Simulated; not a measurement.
The neptunium ion Np+, 92 electrons, occupied as [Rn] 5f4 6d1 7s1.

All-electron calculation, scalar-relativistic Kohn-Sham, r2SCAN, spin-polarised, spherical densities, finite nucleus; open shells are filled with parallel spins first (spin-orbit coupling, left out, can overturn this in heavy ions); meta-GGA in the generalised Kohn-Sham scheme; Fermi nuclear charge, rms radius 5.7436 fm. Program: a radial shooting solver on a logarithmic mesh with Libxc functionals.

Energy parts (eV):
part                       energy
total                  -782370.43
kinetic                 923085.78
electron-nucleus      -1982476.71
Hartree                 290118.07
exchange-correlation    -13097.57

Orbitals (lengths in bohr, moments of r in powers of bohr; r(max) is where P^2 peaks):
| orbital | occ. | eigenvalue (eV) | <r> | <1/r> | <r^4> | r(max) |
|---|---|---|---|---|---|---|
| 1s up | 1 | -119164.1 | 0.01344 | 125.0 | 1.852e-07 | 0.007970 |
| 1s down | 1 | -119164.1 | 0.01344 | 125.0 | 1.852e-07 | 0.007970 |
| 2s up | 1 | -22416.91 | 0.05639 | 29.49 | 0.00002521 | 0.04750 |
| 2s down | 1 | -22416.90 | 0.05639 | 29.49 | 0.00002521 | 0.04750 |
| 2p up | 3 | -18563.69 | 0.05269 | 24.49 | 0.00002319 | 0.04070 |
| 2p down | 3 | -18563.67 | 0.05269 | 24.49 | 0.00002319 | 0.04070 |
| 3s up | 1 | -5701.001 | 0.1454 | 10.87 | 0.0008867 | 0.1345 |
| 3s down | 1 | -5700.454 | 0.1454 | 10.87 | 0.0008866 | 0.1344 |
| 3p up | 3 | -4630.313 | 0.1499 | 9.467 | 0.001067 | 0.1375 |
| 3p down | 3 | -4629.744 | 0.1499 | 9.467 | 0.001067 | 0.1374 |
| 3d up | 5 | -3711.886 | 0.1365 | 8.762 | 0.0008268 | 0.1126 |
| 3d down | 5 | -3711.447 | 0.1365 | 8.763 | 0.0008267 | 0.1126 |
| 4s up | 1 | -1476.315 | 0.3146 | 4.742 | 0.01780 | 0.2993 |
| 4s down | 1 | -1476.028 | 0.3146 | 4.741 | 0.01781 | 0.2994 |
| 4p up | 3 | -1125.396 | 0.3390 | 4.168 | 0.02479 | 0.3202 |
| 4p down | 3 | -1125.200 | 0.3390 | 4.167 | 0.02480 | 0.3202 |
| 4d up | 5 | -774.9446 | 0.3518 | 3.763 | 0.03118 | 0.3233 |
| 4d down | 5 | -774.7057 | 0.3518 | 3.762 | 0.03115 | 0.3233 |
| 4f up | 7 | -406.1630 | 0.3475 | 3.417 | 0.03553 | 0.2810 |
| 4f down | 7 | -405.6833 | 0.3474 | 3.417 | 0.03541 | 0.2811 |
| 5s up | 1 | -336.7783 | 0.6557 | 2.132 | 0.3229 | 0.6224 |
| 5s down | 1 | -335.1168 | 0.6540 | 2.139 | 0.3195 | 0.6212 |
| 5p up | 3 | -228.3481 | 0.7374 | 1.841 | 0.5309 | 0.6910 |
| 5p down | 3 | -226.0068 | 0.7350 | 1.849 | 0.5244 | 0.6893 |
| 5d up | 5 | -113.8533 | 0.8633 | 1.532 | 1.084 | 0.7791 |
| 5d down | 5 | -110.8466 | 0.8604 | 1.540 | 1.075 | 0.7768 |
| 5f up | 4 | -11.2840 | 1.386 | 0.9685 | 12.93 | 1.018 |
| 5f down | 0 | -7.9086 | 1.396 | 0.9658 | 14.01 | 1.014 |
| 6s up | 1 | -58.1670 | 1.440 | 0.9169 | 7.735 | 1.321 |
| 6s down | 1 | -55.3134 | 1.454 | 0.9064 | 8.048 | 1.327 |
| 6p up | 3 | -31.7252 | 1.775 | 0.7285 | 18.97 | 1.575 |
| 6p down | 3 | -29.3394 | 1.781 | 0.7227 | 18.92 | 1.582 |
| 6d up | 1 | -8.4868 | 2.864 | 0.4456 | 155.5 | 2.285 |
| 7s up | 1 | -10.1321 | 3.647 | 0.3434 | 318.5 | 3.268 |
| 7p up | 0 | -5.5158 | 4.708 | 0.2658 | 921.2 | 4.175 |

The highest occupied level is 6d up at -8.487 eV. The density falls to 0.001 e/bohr^3 at r = 4.72 bohr. Summed over all electrons, <r^2> = 77.81 bohr^2, which gives a Langevin (diamagnetic) susceptibility term of -61.6 x 10^-6 cm^3/mol.

The run behind this took 0.45 s of wall time on one thread of Arm Neoverse N1. The host was shared with other jobs.
